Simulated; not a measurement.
Reactions of `COCCF`.

Isolated molecules relaxed with PBE0-D4/def2-TZVP; ΔE leaves out vibrations. CCSD(T)/CBS adds triple-zeta CCSD(T) − MP2 to the extrapolated MP2 energy (def2 sets, frozen cores). This one scheme is used for every species, atoms too. DFT in def2-TZVPP. B3LYP here is the variant with VWN-RPA as its local correlation; programs differ in this. Open shells (•) are unrestricted, without spin–orbit coupling. Spin–orbit coupling would lower the free atoms: a little for C, F, O. Each species was taken in one conformer, which may not be the lowest.

```
                            reaction  B3LYP-D4 (kJ/mol)  CCSD(T)/CBS(def2) (kJ/mol)
     `COCCF` → 3 C• + F• + 7 H• + O•               4608                        4609
               `COCCF` → `CC(C)(O)F`               -109                        -122
                   `COCCF` → `CCOCF`                -42                         -44
         `COCCF` + H₂ → `CCOC` + H–F                -99                        -112
       `COCCF` + H₂O → `COCCO` + H–F                 -2                          -9
                   `COCCF` → `OCCCF`                -38                         -48
`COCCF` → `COCF` + `[CH2]` (triplet)                398                         405
 `COCCF` + `BNC` → `BN(C)CF` + `COC`                  8                           8
     `COCCF` + `BN` → `BNCOC` + `CF`                 21                          22
```

Largest T1 diagnostic: 0.012, for `BN`.

Wall times of runs on species here (2 to 13 atoms): PBE0-D4/def2-TZVPP single point (17 runs), 0.05 to 4.3 s each; PBE0-D4/def2-TZVP vibrational analysis (13 runs), 0.15 s to 5.2 min each. They ran on 2 to 4 threads of various AMD EPYC and Arm Neoverse processors (where recorded). Some hosts were shared with other jobs. The program was a development build.
